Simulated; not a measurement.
Results of a calculation; reference values are marked as such.
Ionisation ladder of chromium, from Cr I to Cr V. Each ion is in the ground configuration listed by NIST, and IE = E(next ion) - E(this ion). Level of theory: scalar-relativistic Kohn-Sham, r2SCAN, spin-polarised, spherical densities, finite nucleus; open shells are filled with parallel spins first; meta-GGA in the generalised Kohn-Sham scheme; Fermi nuclear charge, rms radius 3.6452 fm (a radial shooting solver on a logarithmic mesh with Libxc functionals).

| species | configuration | IE, Delta-SCF (eV) | -e(HOMO) (eV) | HOMO | <r> HOMO (bohr) | IE, NIST (eV) | kind | error (eV) |
|---|---|---|---|---|---|---|---|---|
| Cr I | [Ar] 3d5 4s1 | 7.355 | 3.871 | 3d up | 1.46 | 6.767 | exp. | +0.589 |
| Cr II | [Ar] 3d5 | 17.376 | 10.999 | 3d up | 1.37 | 16.486 | exp. | +0.890 |
| Cr III | [Ar] 3d4 | 32.199 | 24.307 | 3d up | 1.20 | 30.96 | exp. | +1.240 |
| Cr IV | [Ar] 3d3 | 49.581 | 40.513 | 3d up | 1.09 | 49.16 | semi-emp. | +0.421 |
| Cr V | [Ar] 3d2 | 69.029 | 58.993 | 3d up | 1.01 | 69.46 | semi-emp. | -0.431 |

Reference values: NIST Atomic Spectra Database (exp. = measured, semi-emp. = semi-empirical, theory = theoretical value adopted there). The ionisation energy per charge of the ion left behind rises most, in proportion, at Cr III ([Ar] 3d4), from 8.688 to 10.733 eV. Against the entries that are not theoretical the mean signed error is +3.7 % and the largest +8.7 %. Open shells are spherical and high-spin; term and fine-structure splittings are not resolved.

Run times: 6 timed runs behind this took 0.16 to 5.3 s of wall time each (median 0.17 s), on one thread (processor not recorded).
